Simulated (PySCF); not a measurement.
The aim was a calculation of C$_{4}$H$_{6}$NO, charge -1, singlet, geometry from GFN2-xTB (a state made from the parent by changing its charge) (in a correct, converged run its highest filled SCF level lies above zero, so its values depend strongly on the basis, on diffuse functions most of all) with B3LYP/3-21G in PySCF.

Input for PySCF:
```python
from pyscf import gto, scf, dft

mol = gto.M(
    atom='''
O     1.94574608   -0.64293243   -0.49752136
C     0.76467374   -0.34890685   -0.25449092
C     0.39748364    1.11126077    0.23529176
C    -1,03841632    0.95237089    0.69813773
C    -1.47494887   -0.36740426    0.00178293
N    -0.29452621   -1.09766790   -0.35253016
H     0.48509318    1.79318743   -0.61631695
H     1.08203820    1.44488564    1.01748495
H    -1.08243356    0.82731291    1.78409789
H    -1.68815374    1.78924854    0.42315690
H    -2.07245548   -0.13772769   -0.90271006
H    -2.12112673   -0.97369554    0.65784046
''',
    basis='3-21g',
    charge=-1,
    verbose=4,
)

mf = dft.RKS(mol)
mf.xc = 'b3lyp'
mf.kernel()
```

The log (banner, timings and long lists left out):

```
cycle= 30 E= -277.252461713755  delta_E= 4.07  |g|= 2.97  |ddm|= 4.27
  HOMO = -0.07195679304008  LUMO = -0.0506642198551379  gap/eV = 0.57940
cycle= 31 E= -278.294425845671  delta_E= -1.04  |g|= 2.26  |ddm|= 2.18
  HOMO = -0.0446936695127915  LUMO = -0.0203641321036536  gap/eV = 0.66204
cycle= 32 E= -278.233663045398  delta_E= 0.0608  |g|= 2.31  |ddm|= 0.505
  HOMO = -0.00336357490132189  LUMO = 0.0177635940228567  gap/eV = 0.57490
cycle= 33 E= -277.984463949325  delta_E= 0.249  |g|= 2.51  |ddm|= 0.257
  HOMO = -0.0140772941298106  LUMO = 0.00880352049891145  gap/eV = 0.62262
cycle= 34 E= -281.399069889488  delta_E= -3.41  |g|= 0.985  |ddm|= 4.12
  HOMO = -0.0117367894588276  LUMO = -0.00183857861448571  gap/eV = 0.26934
cycle= 35 E= -281.443148299464  delta_E= -0.0441  |g|= 0.929  |ddm|= 0.247
  HOMO = -0.0890594286148494  LUMO = -0.0787135499214102  gap/eV = 0.28153
cycle= 36 E= -282.404172231195  delta_E= -0.961  |g|= 1.26  |ddm|= 3.56
  HOMO = -0.0384958413089012  LUMO = -0.021478916173344  gap/eV = 0.46305
cycle= 37 E= -282.515360274539  delta_E= -0.111  |g|= 1.12  |ddm|= 0.233
  HOMO = -0.0918762573267538  LUMO = -0.0430064348365522  gap/eV = 1.32982
cycle= 38 E= -281.353585035572  delta_E= 1.16  |g|=    1  |ddm|= 3.37
  HOMO = -0.0150103279518408  LUMO = -0.0127901517670296  gap/eV = 0.06041
cycle= 39 E= -281.495780581652  delta_E= -0.142  |g|= 0.886  |ddm|= 2.08
  HOMO = -0.0155835674473499  LUMO = -0.0134862950997046  gap/eV = 0.05707
cycle= 40 E= -281.420720170299  delta_E= 0.0751  |g|=    1  |ddm|= 1.89
  HOMO = -0.028488003463905  LUMO = -0.0150069901455101  gap/eV = 0.36684
cycle= 41 E= -278.249520941752  delta_E= 3.17  |g|= 2.31  |ddm|= 4.09
  HOMO = -0.023968064954131  LUMO = -0.0109175595910478  gap/eV = 0.35512
cycle= 42 E= -278.240450415235  delta_E= 0.00907  |g|= 2.32  |ddm|= 0.178
  HOMO = -0.0676506389251355  LUMO = -0.0363859432501465  gap/eV = 0.85076
cycle= 43 E= -282.61837118907  delta_E= -4.38  |g|= 0.97  |ddm|= 2.01
  HOMO = -0.0681062236421095  LUMO = -0.0561614474004153  gap/eV = 0.32503
cycle= 44 E= -278.386711834558  delta_E= 4.23  |g|= 2.16  |ddm|= 1.99
  HOMO = -0.036519548882934  LUMO = -0.0183405258547826  gap/eV = 0.49468
cycle= 45 E= -278.257384134699  delta_E= 0.129  |g|= 2.27  |ddm|= 0.661
  HOMO = -0.0326416357875798  LUMO = -0.0155824686765702  gap/eV = 0.46420
cycle= 46 E= -278.292641767001  delta_E= -0.0353  |g|= 2.22  |ddm|= 0.252
  HOMO = -0.0623494834828024  LUMO = -0.0562493527004926  gap/eV = 0.16599
cycle= 47 E= -278.323111455929  delta_E= -0.0305  |g|= 2.21  |ddm|= 0.753

WARN: HOMO -0.00317439320042716 == LUMO -0.00317437484226403

cycle= 48 E= -283.518600669793  delta_E= -5.2  |g|= 0.538  |ddm|= 3.12
  HOMO = -0.0156391482634812  LUMO = -0.00146649396728415  gap/eV = 0.38566
cycle= 49 E= -283.258657020056  delta_E= 0.26  |g|= 0.985  |ddm|=  2.9
  HOMO = -0.0113155282431938  LUMO = 0.00269117210053738  gap/eV = 0.38114
cycle= 50 E= -283.499144738141  delta_E= -0.24  |g|= 0.655  |ddm|= 2.32
SCF not converged.
SCF energy = -283.499144738141
```

Diagnose this run.

A coordinate of atom 4 has a decimal comma. The run doesn't converge: `SCF not converged.`. Mend: use a decimal point.
```diff
-C    -1,03841632    0.95237089    0.69813773
+C    -1.03841632    0.95237089    0.69813773
```
The mended run converges to -284.42361 Eh.
